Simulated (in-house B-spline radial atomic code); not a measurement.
## RPA and G0W0 on PBEsol: the francium ion Fr⁷⁺

Configuration [Xe] 4f14 5d10 6s2, mean-field start PBEsol. Computed with a B-spline radial code for spherical atoms: all electrons, scalar-relativistic (spin-free one-electron X2C), finite nucleus, each spin shell either full or empty, empty states to l = 9 with an (l + 1/2)⁻⁴ tail; G0W0 by contour deformation at full frequency.

Without the two-electron picture change, the correlation of inner shells comes somewhat too large for so heavy an element.

Command:
```bash
python run_gw.py task.json out
```
Settings (radii: box in bohr, nucleus in fm):
```
Z                        87
electrons                80
configuration            [Xe] 4f14 5d10 6s2
hamiltonian              x2c
method                   pbesol
lmax                     9
rms_radius               5.6951
spin_polarised           False
box_radius               8.41
intervals                65
ion_configuration        [Xe] 4f14 5d10 6s1
```

Cost of the run: 14 s on 1 thread of Arm Neoverse V1, with other jobs on the host.

Energies (hartree):

```tsv
term	value
mean-field total	-24247.87503
Hartree-Fock functional on these orbitals	-24247.97957
direct second order	-8.3492
second-order exchange	2.0561
SOSEX correction	1.945
```

Question: What is the RPA correlation energy, and what remains with SOSEX?

Answer: RPA gives -7.4039 hartree (-2.52 eV per electron); RPA + SOSEX gives -5.459, and the second-order doubles -6.293 hartree (no singles). SOSEX takes back 26 % of the RPA value.

Quasi-particle levels (eV):

```tsv
level	occupied	mean field	Σx - vxc	Σc	QP weight	G0W0
6s	yes	-102.43	-3.72	?	?	?
6p	no	-81.50	7.06	-1.86	0.972	-76.30
```

G0W0 = mean field + (Σx - vxc) + Σc, with Σc (partial-wave tail included) taken at the quasi-particle energy. Only the outer levels were computed. Levels of low weight are left out.

Question: Where does G0W0 put 6s?

Answer: At -109.02 eV, with Σc = -2.87 eV and a quasi-particle weight of 0.971. The tabulated removal energy is 106 ± 2.1 eV (NIST, tabulated theory); the calculation leaves out spin-orbit coupling, Breit and QED terms, and what these don't explain is the method's own error.

Question: What does it cost to remove one electron (to [Xe] 4f14 5d10 6s1) by differences of total energies, each species on its own start (correlation terms add to the Hartree-Fock functional)?

Answer: PBEsol 108.97 eV, Hartree-Fock functional 105.79 eV, + RPA 108.88 eV, + RPA + SOSEX 108.23 eV, + second order 109.92 eV. Tabulated: 106 ± 2.1 eV (NIST, tabulated theory); the calculation leaves out spin-orbit coupling, Breit and QED terms, and what these don't explain is the method's own error.
